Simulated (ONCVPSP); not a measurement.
Logarithmic derivatives: Cf (Z = 98), ONCV

```
Element                 : californium (Cf)
Generator               : ONCVPSP 4.0.1
Type                    : optimised norm-conserving Vanderbilt (ONCV)
Functional              : PBE
Relativity              : fully relativistic
Frozen core             : [Xe] 4f14 5d10 5f9
Valence charge          : 11
Reference configuration : 6s2 6p6 6d1 7s1.5 (charge +0.5)
Partial waves           : 6s+7s: rc 2.05 bohr, ncon 4, nbas 8, qcut 6.2 1/bohr, 2 projectors; 6p: rc 2.75 bohr, ncon 3, nbas 7, qcut 5.8 1/bohr, 2 projectors, debl 1.1 Ha; 6d: rc 3.30 bohr, ncon 3, nbas 8, qcut 4.9 1/bohr, 2 projectors, debl 3.6 Ha
Local potential         : polynomial inside 1.70 bohr (lpopt 5, dvloc0 2 Ha)
Core correction         : none
```

Open shells are filled in proportion to 2j + 1.

The phase is arctan(r·R′/R) of the radial function R(r), unwrapped; energies in Ha, scanned from -4 to 5 Ha. A pole is an energy at which the radial function vanishes at the test radius. The pseudo phase is shifted by a multiple of π to meet the all-electron one at the reference energy, and phase errors are pseudo minus all-electron; the curves can meet again beyond the range given. Levels narrower than the energy grid can be missing from the lists of poles.

```
channel  radius (bohr)  reference energy (Ha)  poles, all-electron  poles, pseudo  unbroken range about the reference energy with phases within 0.05 rad  phase error 1 Ha above the reference energy (rad)
      s           2.09                  -0.27          -2.02, 4.44    -2.02, 4.62                                                        the whole range                                             +0.005
   p3/2           2.80                  -1.00          -0.85, 2.46    -0.85, 2.39                                                              below 3.3                                             -0.000
   p1/2           2.80                  -1.49          -1.44, 1.81    -1.44, 1.79                                                              below 2.9                                             -0.000
   d5/2           3.35                  -0.16           0.12, 2.29     0.12, 2.28                                                              below 0.9                                             -0.043
   d3/2           3.35                  -0.19           0.06, 2.19     0.06, 2.18                                                        the whole range                                             -0.004
```

Phases in the p1/2 channel:

```json
{"E (Ha)": "-3.98", "all-electron": "1.412", "pseudo": "1.412"}
{"E (Ha)": "-3.50", "all-electron": "1.397", "pseudo": "1.397"}
{"E (Ha)": "-3.02", "all-electron": "1.376", "pseudo": "1.376"}
{"E (Ha)": "-2.54", "all-electron": "1.345", "pseudo": "1.345"}
{"E (Ha)": "-2.06", "all-electron": "1.281", "pseudo": "1.281"}
{"E (Ha)": "-1.58", "all-electron": "0.058", "pseudo": "0.058"}
{"E (Ha)": "-1.10", "all-electron": "-1.820", "pseudo": "-1.820"}
{"E (Ha)": "-0.62", "all-electron": "-2.020", "pseudo": "-2.020"}
{"E (Ha)": "-0.14", "all-electron": "-2.633", "pseudo": "-2.633"}
{"E (Ha)": "0.34", "all-electron": "-4.079", "pseudo": "-4.079"}
{"E (Ha)": "0.82", "all-electron": "-4.492", "pseudo": "-4.492"}
{"E (Ha)": "1.30", "all-electron": "-4.630", "pseudo": "-4.631"}
{"E (Ha)": "1.78", "all-electron": "-4.708", "pseudo": "-4.711"}
{"E (Ha)": "2.26", "all-electron": "-4.773", "pseudo": "-4.781"}
{"E (Ha)": "2.74", "all-electron": "-4.851", "pseudo": "-4.878"}
{"E (Ha)": "3.22", "all-electron": "-5.009", "pseudo": "-5.178"}
{"E (Ha)": "3.70", "all-electron": "-5.829", "pseudo": "-7.229"}
{"E (Ha)": "4.18", "all-electron": "-7.421", "pseudo": "-7.679"}
{"E (Ha)": "4.66", "all-electron": "-7.666", "pseudo": "-7.786"}
```

The ONCVPSP run behind this took 6.2 s of wall time on one thread (processor not recorded).
